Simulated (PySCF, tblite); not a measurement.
# Complex of fluorosilane and thioformaldehyde

A gas-phase complex of fluorosilane and thioformaldehyde; neutral, singlet. The structure comes from a short search (6 tight-binding starts) and was relaxed by PBE0-D3(BJ)/def2-SVPD; another way of binding may lie lower. Frequencies by PBE0-D3(BJ)/def2-SVPD show no clear imaginary mode.

```
part              name   SMILES  atoms  charge  multiplicity
   1      fluorosilane  F[SiH3]    1–5       0             1
   2  thioformaldehyde      C=S    6–9       0             1
```

```csv
atom,part,x (Å),y (Å),z (Å)
Si1,1,0.245,0.054,-0.177
F2,1,-0.655,-1.311,-0.398
H3,1,-0.677,1.206,-0.011
H4,1,1.027,-0.176,1.071
H5,1,1.157,0.214,-1.339
C6,2,-2.212,-1.024,-3.106
S7,2,-1.566,0.449,-3.191
H8,2,-2.807,-1.441,-3.929
H9,2,-2.073,-1.659,-2.221
```

| contact | kind (by geometry) | distance (Å) | angle (°) |
| --- | --- | --- | --- |
| H4–Si1···S7 | tetrel bond | 3.537 | 177 |
| H9···F2 | C–H hydrogen bond | 2.336 | 128 |

Interaction energies are complex less parts, with the parts frozen as they stand in it; counterpoise-corrected, in kcal/mol (PySCF).

**Question.** How strongly do the parts interact, level by level?

**Answer.** 
```json
{"level": "wB97M-D3(BJ)/def2-TZVPD", "interaction": "-3.40", "superposition error removed": "-0.10"}
{"level": "PBE0-D3(BJ)/def2-TZVPD", "interaction": "-3.72", "superposition error removed": "-0.09"}
```

**Question.** What holds them together? Decompose the wB97M-D3(BJ)/def2-TZVPD energy: frozen parts, their antisymmetrised product, then relaxation.

**Answer.** electrostatic -5.8, Pauli repulsion +5.9, orbital relaxation -2.0, dispersion correction -1.6 kcal/mol, which sum to the value before the counterpoise correction; the Pauli term holds the exchange-correlation of the frozen density too. Of the attraction, 62 % is electrostatic, 21 % is orbital relaxation, 17 % is dispersion correction.

The parts were also relaxed and run alone, at the levels used for the complex: shieldings by PBE0/pcSseg-2.

Values alone: H4–Si1 bond (Å): 1.487; shielding of Si1 (ppm): 354.2; shielding of S7 (ppm): -839.3; shielding of H9 (ppm): 19.42; shielding of F2 (ppm): 409.9.

**Question.** What does binding change?

**Answer.** 
```csv
property,alone,in the complex,change
H4–Si1 bond (Å),1.487,1.491,+0.003
shielding of Si1 (ppm),354.2,354.3,+0.1
shielding of S7 (ppm),-839.3,-745.1,+94.3
shielding of H9 (ppm),19.42,19.32,-0.10
shielding of F2 (ppm),409.9,412.1,+2.2
```

**Question.** What are the binding energy from relaxed parts (wB97M-D3(BJ)/def2-TZVPD), and ΔH and ΔG of association at 298.15 K and 1 atm?

**Answer.** -3.06 kcal/mol, -1.98 with zero-point energy; ΔH -1.8 and ΔG +6.3 kcal/mol, from harmonic vibrations by PBE0-D3(BJ)/def2-SVPD with low modes damped.

The 4 runs behind this took 8.9 min in all, one thread each of Arm Neoverse V1 on a shared host, launched as `OMP_NUM_THREADS=1 python cluster_run.py task.json out`.
